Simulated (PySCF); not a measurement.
Isomers of C3H12BN, from PBE0-D3(BJ)/def2-SVP geometry optimisation, gas phase (PySCF 2.14.0). One conformer each, no zero-point energy, no frequencies.

Question: Which isomer lies lowest at this level?
A. `[CH3:1][CH:2]([CH3:3])[BH2-:4][NH3+:5]` with C1–C2–B4–N5 59°: A = 7145, B = 3083, C = 2396 MHz, dipole 5.34 D
B. `[BH3-:1][N@H+:2]([CH3:3])[CH2:4][CH3:5]` with B1–N2–C4–C5 -169°: A = 7512, B = 3408, C = 2628 MHz, dipole 5.59 D
C. `CB(C)(C)<-N` (B(NH3)Me3): A = 3919, B = 3918, C = 3837 MHz, dipole 4.79 D

Answer: C. That is `CB(C)(C)<-N` (B(NH3)Me3), 16.4 kcal/mol below the next.

| SMILES | mapped SMILES | E (Eh) | relative (kcal/mol) | relative (kJ/mol) | dipole (D) |
| --- | --- | --- | --- | --- | --- |
| CB(C)(C)<-N | – | -200.79715 | 0.0 | 0.0 | 4.79 |
| CC(C)[BH2-][NH3+] | [CH3:1][CH:2]([CH3:3])[BH2-:4][NH3+:5] | -200.77099 | 16.4 | 68.7 | 5.34 |
| [BH3-][N@H+](C)CC | [BH3-:1][N@H+:2]([CH3:3])[CH2:4][CH3:5] | -200.75148 | 28.7 | 119.9 | 5.59 |

Cost: 3 timed runs behind this (PBE0-D3(BJ)/def2-SVP geometry optimisation; inputs of 17 atoms) took 22 to 94 s of wall time each, on one thread of Arm Neoverse V1 or Intel Xeon at 2.5 GHz (where recorded). Some hosts were shared, so the times are rough.
